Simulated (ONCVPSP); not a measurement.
# PBEsol ONCV dataset for At (Z = 85), scalar-relativistic all-electron reference.

- Element: At (Z = 85)
- Generator: ONCVPSP 4.0.1
- Type: optimised norm-conserving Vanderbilt (ONCV)
- Functional: PBEsol
- Relativity: scalar-relativistic
- Frozen core: [Xe] 4f14
- Valence charge: 17
- Reference configuration: 5d10 6s2 6p3 (charge +2)
- Partial waves: 6s: rc 1.40 bohr, ncon 3, nbas 7, qcut 3.8 1/bohr, 2 projectors, debl 1.2 Ha; 6p: rc 2.00 bohr, ncon 3, nbas 6, qcut 4.7 1/bohr, 2 projectors, debl 2.2 Ha; 5d: rc 1.60 bohr, ncon 4, nbas 9, qcut 10.9 1/bohr, 1 projector
- Local potential: polynomial inside 1.15 bohr (lpopt 5, dvloc0 0 Ha)
- Core correction: Teter function fitted to the true core (icmod 2), fcfact 0.6

In the s channel the program set the typed energies aside and used -1.372, 0.250 Ha.

Results:

```json
{"Cutoffs needed": "80 Ha and 96 Ha (the cutoffs (Ha) at which the residual kinetic energy of the hardest occupied pseudo-wave falls to 1 and 0.1 mHa per electron)", "Ghost test": "ghosts flagged at negative energy: s at -174.4 eV, p at -77.2 eV; GHOST(+) flagged for s at 297.5 eV; a true bound ghost makes a file unfit for plane-wave use", "Largest excitation error": "+14 meV (all-electron minus pseudo) for 5d10 6s2 6p5, out of 4 test configurations", "rms error of d²Exc/dni dnj": "4.48 mHa without and 0.88 mHa with the model core"}
```

Generation and tests took about 5.2 s on one core of a shared server CPU.
